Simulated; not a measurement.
Results of a calculation; reference values are marked as such.
Species: I XLIII. Configuration: [He] 2s2 2p5.75 3s1 4f0.25 (fractional occupations, a model configuration). Code: a radial shooting solver on a logarithmic mesh with Libxc functionals. Model: Dirac Kohn-Sham, LDA (Slater exchange, Perdew-Wang correlation), spin-unpolarised, spherical densities, finite nucleus; open shells fill j = l - 1/2 first; Fermi nuclear charge, rms radius 4.75 fm.

Unscreened Slater integrals over Kohn-Sham orbitals (cm^-1). Large and small components are both included. Empty in this configuration: 4f7/2.

integral,value
"F0(4f5/2,4f5/2)",479530
"F2(4f5/2,4f5/2)",267190
"F4(4f5/2,4f5/2)",178120
"F0(4f5/2,3s1/2)",553190
"G3(4f5/2,3s1/2)",185990
"F0(4f5/2,2p3/2)",597400
"F2(4f5/2,2p3/2)",78260
"G2(4f5/2,2p3/2)",19129
"G4(4f5/2,2p3/2)",12427
"F0(4f5/2,2p1/2)",597640
"G2(4f5/2,2p1/2)",16545
"F0(4f5/2,4f7/2)",478680
"F2(4f5/2,4f7/2)",266910
"F4(4f5/2,4f7/2)",177980
"G2(4f5/2,4f7/2)",265430
"G4(4f5/2,4f7/2)",177040
"G6(4f5/2,4f7/2)",130870
"F0(3s1/2,3s1/2)",716710
"F0(3s1/2,2p3/2)",936960
"G1(3s1/2,2p3/2)",98036
"F0(3s1/2,2p1/2)",945600
"G1(3s1/2,2p1/2)",99465
"F0(3s1/2,4f7/2)",551580
"G3(3s1/2,4f7/2)",185280
"F0(2p3/2,2p3/2)",1964800
"F2(2p3/2,2p3/2)",938120
"F0(2p3/2,2p1/2)",2018100
"G2(2p3/2,2p1/2)",929200
"F0(2p3/2,4f7/2)",594810
"F2(2p3/2,4f7/2)",77150
"G2(2p3/2,4f7/2)",19217
"G4(2p3/2,4f7/2)",12483
"F0(2p1/2,2p1/2)",2077400
"F0(2p1/2,4f7/2)",595030
"G4(2p1/2,4f7/2)",10539
"F0(4f7/2,4f7/2)",477840
"F2(4f7/2,4f7/2)",266640
"F4(4f7/2,4f7/2)",177850
"F6(4f7/2,4f7/2)",131480

The run behind this needed 0.03 s (wall time) on one thread (processor not recorded).
